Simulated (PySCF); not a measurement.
An unknown is described by computed data only.

Formula: C5H10O2.

| Property | Result |
| --- | --- |
| NMR, other nuclei | isotropic shieldings of nuclei other than C and H, by class: -101 (1 O), 110 (1 O) ppm [GIAO PBE0/pcSseg-2] |
| Dipole | 1.93 D [PBE0/pcSseg-2] |
| 13C NMR | chemical shifts (computed TMS as zero) by class: 169.7 (1 C), 74.5 (1 C), 31.6 (1 C), 20.9 (2 C) ppm [GIAO PBE0/pcSseg-2] |
| Rotational structure | rotational constants A, B, C: 4.733, 1.598, 1.416 GHz [PBE0-D3(BJ)/def2-TZVP] |
| 1H NMR | chemical shifts (computed TMS as zero) by class: 8.17 (1 H), 3.95 (2 H), 2.03 (1 H), 0.90 (6 H) ppm [GIAO PBE0/pcSseg-2] |

Gas-phase values; electronic properties from PySCF, density fitting. Levels stand in brackets. The structure is a single PBE0-D3(BJ)/def2-TZVP conformer in the gas phase; no vibrational or solvent corrections. Each NMR value is the plain mean over a class of atoms that symmetry, rotation or inversion makes alike.

Problem. Propose a structure and show how it fits.

Solution. Numbering: `[CH3:1][CH:2]([CH3:3])[CH2:4][O:5][CH:6]=[O:7]`. Its formula, C5H10O2, gives 1 degree of unsaturation: 0 rings and 1 π bond in the structure found. 5 carbons fall into 4 classes; from least to most shielded: ester carbonyl carbon [C6] (169.7 ppm), sp3 carbon bound to oxygen [C4] (74.5 ppm), sp3 CH carbon [C2] (31.6 ppm), methyl carbon [C1/C3] (20.9 ppm, 2 C). Hydrogen classes from least to most shielded: 1 H on an ester carbonyl carbon, C6 (8.17 ppm), 2 H on an sp3 carbon bound to oxygen, C4 (3.95 ppm, a mean of values up to 1.9 ppm apart in this geometry), 1 H on an sp3 CH carbon, C2 (2.03 ppm), 6 H on 2 methyl carbons, C1/C3 (0.90 ppm, a mean of values up to 1.0 ppm apart in this geometry). The other shieldings belong to: -101 ppm, ester carbonyl oxygen [O7]; 110 ppm, ester single-bonded oxygen [O5]. The optimised geometry has point group C1 and is an asymmetric top. Structure: `CC(C)COC=O` (isobutyl formate). Computed isomers that give other values at the same levels: `CCCOC(C)=O` (rotational constant A: 6.933 GHz; this holds for the one conformer computed); `OC[C@@H]1CCCO1` (13C chemical shifts (computed TMS as zero) by class: 85.4 (1 C), 71.8 (1 C), 71.4 (1 C), 31.3 (1 C), 30.7 (1 C) ppm); `CCCCC(=O)O` (rotational constant A: 8.062 GHz; this holds for the one conformer computed). The assignments are read from this structure; whether some other isomer fits the data as well wasn't checked.

Conformer computed: `[CH3:1][CH:2]([CH3:3])[CH2:4][O:5][CH:6]=[O:7]`: C1–C2–C4–O5 -58°, C2–C4–O5–C6 -87°, C4–O5–C6–O7 0°.

Wall time of the runs with 17 atoms in the input: PBE0/pcSseg-2 NMR shielding (2 runs), 80 s to 2.9 min each; PBE0-D3(BJ)/def2-TZVP geometry optimisation (3 runs), 7.6 to 15 min each. They ran on 2 threads of various AMD EPYC and Intel Xeon processors. This isn't a like-for-like benchmark. The hosts were shared, so the times are rough.
